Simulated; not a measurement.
Values are calculated unless marked as measured or tabulated.
Excited configurations of the radon ion Rn43+: one electron is placed in a higher orbital outside [Kr] 4d6. The ground configuration is [Kr] 4d7. Code: a radial shooting solver on a logarithmic mesh with Libxc functionals. Model: Dirac Kohn-Sham, PBE, spin-unpolarised, spherical densities, point nucleus; open shells fill j = l - 1/2 first. Excitation = E - E(ground); binding = E(ion) - E, where the ion is the core of charge +44; n* = 44/sqrt(2 binding) in atomic units. These energies are relativistic, and a one-electron ion of charge +44 with no core already has n* below n in this formula (Dirac formula, point nucleus: 4f5/2 3.992, 5s1/2 4.955, 5d3/2 4.982, 5f5/2 4.991, 7p1/2 6.953).

outer orbital  excitation (eV)  binding (eV)     n*  <r> (bohr)
4f5/2                   251.41        1976.9  3.650      0.3197
5s1/2                   656.49        1571.8  4.094      0.5780
5d3/2                   899.90        1328.4  4.453      0.6169
5f5/2                   1029.1        1199.1  4.687      0.6140
7p1/2                   1541.3        686.97  6.192       1.291

The Delta-SCF ionisation energy is 2228.3 eV (NIST Atomic Spectra Database: 2227 eV, theoretical). Self-interaction in the functional shifts the binding energies and quantum defects, so they are the method's values and not measured ones. Spin polarisation and multiplet splitting are left out, so open shells lie too high by an amount that depends on their filling.

Beside tabulated values, note that spin-unpolarised runs miss the spin-polarisation part of the exchange energy of open shells.

Time and hardware: 7 timed runs behind this took 0.18 to 0.2 s of wall time each (median 0.19 s), on one thread (processor not recorded).
